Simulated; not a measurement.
Saddle point of C3H12Si, closed shell (C₃H₁₀Si (C[SiH](C)C) + H₂ → C₂H₈Si (C[SiH2]C) + CH₄; bonds formed: Si1–H7, C2–H6; bonds broken: Si1–C2, H6–H7), PBE0-D4/def2-TZVP structure:

Si1  (0.018, -0.008, -0.304)
C2  (-1.064, 1.045, 1.289)
C3  (-0.592, -1.701, -0.804)
C4  (1.744, 0.575, -0.716)
H5  (-0.835, 0.900, -1.177)
H6  (-0.119, 0.071, 1.339)
H7  (0.662, -0.725, 1.151)
H8  (-0.786, 2.056, 0.992)
H9  (-2.071, 0.805, 0.948)
H10  (-1.038, 0.979, 2.386)
H11  (0.155, -2.474, -0.617)
H12  (-1.489, -1.956, -0.232)
H13  (-0.866, -1.698, -1.863)
H14  (2.003, 1.437, -0.095)
H15  (1.787, 0.896, -1.761)
H16  (2.488, -0.202, -0.537)
(Å)

Energies are electronic, without zero-point energy. Barriers and step energies count from the start structure reached by relaxing down the imaginary mode; all methods use the PBE0-D4 structures, on which another method's saddle can fall below an end. Program: an electronic-structure code. Basis: def2-TZVPP, with def2-QZVPP for the basis limit. Cores are frozen in the correlated methods. B3LYP uses VWN-RPA correlation. Extrapolation: Hartree–Fock as exp(−7.88 √X), correlation as X^−2.97.

```json
{"method": "SPW92", "barrier (kcal/mol)": "53.65", "step energy (kcal/mol)": "-5.47"}
{"method": "PBE-D4", "barrier (kcal/mol)": "62.07", "step energy (kcal/mol)": "-5.69"}
{"method": "BLYP-D4", "barrier (kcal/mol)": "67.69", "step energy (kcal/mol)": "-6.31"}
{"method": "r2SCAN-D4", "barrier (kcal/mol)": "65.45", "step energy (kcal/mol)": "-5.97"}
{"method": "B97M-V", "barrier (kcal/mol)": "65.61", "step energy (kcal/mol)": "-7.52"}
{"method": "PBE0-D4", "barrier (kcal/mol)": "65.80", "step energy (kcal/mol)": "-6.26"}
{"method": "B3LYP-D4", "barrier (kcal/mol)": "70.16", "step energy (kcal/mol)": "-6.91"}
{"method": "r2SCAN0-D4", "barrier (kcal/mol)": "68.00", "step energy (kcal/mol)": "-6.41"}
{"method": "BHLYP-D4", "barrier (kcal/mol)": "74.62", "step energy (kcal/mol)": "-7.81"}
{"method": "CAM-B3LYP-D4", "barrier (kcal/mol)": "71.56", "step energy (kcal/mol)": "-7.41"}
{"method": "wB97X-V", "barrier (kcal/mol)": "?", "step energy (kcal/mol)": "-6.65"}
{"method": "wB97M-V", "barrier (kcal/mol)": "70.37", "step energy (kcal/mol)": "-6.06"}
{"method": "B2PLYP", "barrier (kcal/mol)": "?", "step energy (kcal/mol)": "-7.74"}
{"method": "PBE-QIDH", "barrier (kcal/mol)": "69.68", "step energy (kcal/mol)": "-6.60"}
{"method": "RPA on PBE", "barrier (kcal/mol)": "?", "step energy (kcal/mol)": "-6.99"}
{"method": "HF", "barrier (kcal/mol)": "86.49", "step energy (kcal/mol)": "-11.63"}
{"method": "MP2", "barrier (kcal/mol)": "71.95", "step energy (kcal/mol)": "-5.37"}
{"method": "CCSD", "barrier (kcal/mol)": "74.18", "step energy (kcal/mol)": "-7.50"}
{"method": "CCSD(T)", "barrier (kcal/mol)": "72.11", "step energy (kcal/mol)": "-6.61"}
```

**Question.** Fill in the withheld barriers. (Judge from chemistry; the value comes from the calculation.)

**Answer.** By the calculation: RPA on PBE 72.16; B2PLYP 71.91; wB97X-V 71.49 kcal/mol. Each is the energy of the saddle less that of the start structure, by the same method.

For comparison, the barrier by CCSD(T) at an estimated basis limit (MP2 extrapolated from triple and quadruple zeta, plus CCSD(T) − MP2 in triple zeta) is 71.61 kcal/mol.

T1 diagnostic: at most 0.011.

For scale, one of the runs: CCSD(T)/def2-TZVPP, 303 basis functions, launched by `dft run in.yaml --threads 8 --pin off --events-out ev --progress --plain --max-ram 19148MiB`. The run took 2.7 min on 8 CPU threads of an Arm Neoverse V1 (shared host), with 11 GiB of host memory at its peak.
